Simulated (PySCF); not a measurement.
**Ionisation energy of Mt⁹³⁺ by level of theory**

Mt⁹³⁺ [Ne] 3s2 3p4 (3P) → Mt⁹⁴⁺ [Ne] 3s2 3p3 (4S), as a difference of total energies. Calculation: PySCF 2.14, in an uncontracted even-tempered set (16 s from 38 bohr⁻², ratio 2.5; 13 p from 49 bohr⁻², ratio 2.5; 4 d from 190 bohr⁻², ratio 2.7; 4 f from 290 bohr⁻², ratio 2.7); scalar relativity by spin-free X2C-1e. Correlated levels: outer shells: 1s2 frozen; virtual orbitals above 40 to 60 times the deepest correlated orbital energy dropped. The calculations carry no spin-orbit coupling.

| method | ionisation energy (eV) |
| --- | --- |
| UHF | 15611.3 |
| LDA | 15612.4 |
| PBE | 15616.0 |
| PBE0 | 15615.3 |
| r2SCAN | 15615.6 |
| PW91 | 15617.7 |
| M06-2X | 15617.5 |
| MP2 (outer shells) | 15612.9 |
| SCS-MP2 (outer shells) | 15613.0 |

Spin-orbit coupling is strong in these open shells (close to jj coupling). The scalar numbers leave it out and a first-order estimate fails, so it can dominate the gap to the real levels.

The ground level that NIST lists for one species does not belong to the high-spin term computed here, so part of any gap is the choice of state.

Breit and QED terms and the two-electron picture change are absent.

For comparison: 14900 ± 400 eV (theoretical estimate listed by NIST; NIST Atomic Spectra Database, ionization energies).
